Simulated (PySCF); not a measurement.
NICS in isomers of C5H11N3Si.

Probes without a nucleus sit at each ring's centroid and 1 Å off its mean plane on both sides; NICS is minus the shielding there, NICSzz its component along the normal. Level: GIAO PBE0/pcSseg-1 (PySCF, non-relativistic, gas phase) on the GFN2-xTB geometries, one conformer each. Atom numbers follow the mapped SMILES.

Question: Order these rings by mean NICS(1)zz, lowest (most negative) first (ppm).
A. ring N5–C6–C7–N8–N9 in `[CH3:1][Si:2]([CH3:3])([CH3:4])[n:5]1[cH:6][cH:7][n:8][n:9]1`
B. ring N5–C6–N7–N8–C9 in `[CH3:1][Si:2]([CH3:3])([CH3:4])[n:5]1[cH:6][n:7][n:8][cH:9]1`
C. ring N2–C3–C4–Si5 in `[CH3:1][N:2]1[CH2:3][CH2:4][Si@:5]1([NH2:6])[CH2:7][C:8]#[N:9]`
D. ring N4–N5–C6–C7–N9 in `[CH3:1][CH:2]([CH3:3])[n:4]1[n:5][cH:6][c:7]([SiH3:8])[n:9]1`

Answer: A (-35.1), D (-34.0), B (-31.8), C (-0.1).

```
              SMILES                                                    ring  NICS(0)  NICS(1)  NICS(1)zz  HOMA  rms pucker (Å)  ring atoms with four or more neighbours
  C[Si](C)(C)n1ccnn1     5-membered ring with 3 N; formal bonds all aromatic    -13.1    -13.7      -35.1  0.91            0.00                                        0
CC(C)n1ncc([SiH3])n1     5-membered ring with 3 N; formal bonds all aromatic    -13.3    -13.7      -34.0  0.98            0.00                                        0
  C[Si](C)(C)n1cnnc1     5-membered ring with 3 N; formal bonds all aromatic    -11.7    -11.9      -31.8  0.86            0.00                                        0
  CN1CC[Si@]1(N)CC#N  4-membered ring with N and Si; formal bonds all single     -7.5     -2.4       -0.1     –            0.03                                        3
```

NICS(0) gives another order. The isotropic NICS(1) ties some rings at the printed digit and otherwise keeps the order. HOMA uses Krygowski's 1993 parameters; it is left out where a ring has a four-coordinate atom, a triple bond, no multiple bond or a kind of bond without parameters. NICS(1) and NICS(1)zz are means over the two faces.

Time and hardware: 4 timed runs behind this (PBE0/pcSseg-1 NMR shielding; inputs of 20 atoms) took 53 s to 1.9 min of wall time each, on one thread of Arm Neoverse N1 or Arm Neoverse V2 (where recorded). Some hosts were shared with other jobs.
